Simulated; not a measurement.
The gradient vanishes at this geometry of C2H6Cl2Si2 (point group C1).

```xyz
12

Cl    -1.2423    -1.3478    -1.9217
Cl    -2.3599     2.1686     0.0235
Si     2.1179    -0.4413     0.3231
Si    -0.1186    -0.0206     0.8068
C     -1.4672    -0.4553    -0.4229
C     -1.1083     1.0135    -0.4079
H      2.4736    -1.8273     0.7214
H      2.9724     0.5166     1.0714
H      2.3186    -0.2628    -1.1362
H     -0.5880    -0.0076     2.2112
H     -2.4326    -0.6805     0.0192
H     -0.5654     1.3447    -1.2877
```
Charge 0, spin multiplicity 1.

Question: A frequency calculation with PBE0/def2-TZVP, restricted follows. What does it show?

Answer: Minimum. Vibrational wavenumbers (cm⁻¹): 56, 70, 93, 124, 225, 274 (the lowest ones). Another start of this set ends 3.23 eV lower at this level (C=[SiH]C[SiH](Cl)Cl; C1).
